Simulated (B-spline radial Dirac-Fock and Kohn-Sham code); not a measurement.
# How the binding energies of Ra add up

System: atomic radium in the configuration [Rn] 7s1 7p1 (not the ground configuration); nuclear rms radius 5.7211 fm (A = 226).

Method: Dirac-Fock (average of configuration) total-energy differences with a finite nucleus, the Breit interaction including its frequency dependence, and self-energy and vacuum-polarisation corrections. Computed with a radial finite-basis atomic code. The model has no electron correlation. Energies are counted from the vacuum level. Subshells whose hole state is unreliable or did not converge are left out.

All terms are in eV, carry their sign (relaxation lowers the binding energy) and add up to the binding energy; ⟨r⟩ is the mean radius of the orbital in the initial state.

```csv
subshell,−ε (Koopmans),relaxation,Gaunt,retardation,QED,binding energy,⟨r⟩ (bohr)
1s,104649.2,-101.40,-454.72,43.53,-218.72,103917.9,0.015
2s,19393.4,-60.92,-53.80,4.08,-35.14,19247.6,0.060
2p1/2,18643.7,-66.45,-91.34,9.04,-2.01,18492.9,0.049
2p3/2,15564.4,-61.16,-59.14,13.72,-4.33,15453.5,0.059
3s,4890.7,-34.45,-10.27,0.74,-8.25,4838.4,0.157
3p1/2,4551.9,-35.93,-17.70,1.45,-0.69,4499.1,0.148
3p3/2,3843.1,-33.02,-10.98,2.70,-1.12,3800.7,0.165
3d3/2,3302.4,-36.57,-7.80,0.73,0.62,3259.4,0.143
3d5/2,3156.7,-35.59,-5.38,0.80,0.24,3116.7,0.148
4s,1244.3,-15.78,-2.18,0.15,-2.13,1224.4,0.343
4p1/2,1092.9,-15.87,-3.91,0.30,-0.11,1073.3,0.343
4p3/2,910.1,-14.32,-2.14,0.61,-0.23,894.0,0.377
4d3/2,665.7,-14.48,-1.10,0.08,0.19,650.4,0.377
4d5/2,631.5,-14.01,-0.54,0.10,0.11,617.1,0.387
4f5/2,310.3,-14.55,0.27,-0.10,0.17,296.0,0.384
4f7/2,301.8,-14.30,0.51,-0.10,0.14,288.1,0.390
5s,273.4,-6.24,-0.36,0.01,-0.47,266.3,0.737
5p1/2,214.7,-5.97,-0.68,0.04,0.01,208.1,0.773
5p3/2,174.7,-5.32,-0.29,0.11,-0.02,169.1,0.850
5d3/2,86.07,-4.66,-0.02,-0.01,0.06,81.43,0.979
5d5/2,80.22,-4.48,0.07,-0.01,0.04,75.85,1.009
6p1/2,27.74,-1.75,-0.07,0.00,0.01,25.92,1.918
6p3/2,21.36,-1.48,-0.02,0.01,0.01,19.89,2.157
7s,5.76,-0.24,0.00,0.00,-0.01,5.52,4.812
7p,2.85,-0.05,0.00,0.00,0.00,2.80,7.211
```

For the deepest level, K (1s), the Breit terms make up -0.396 % of the binding energy, QED -0.210 % and orbital relaxation -0.098 %.
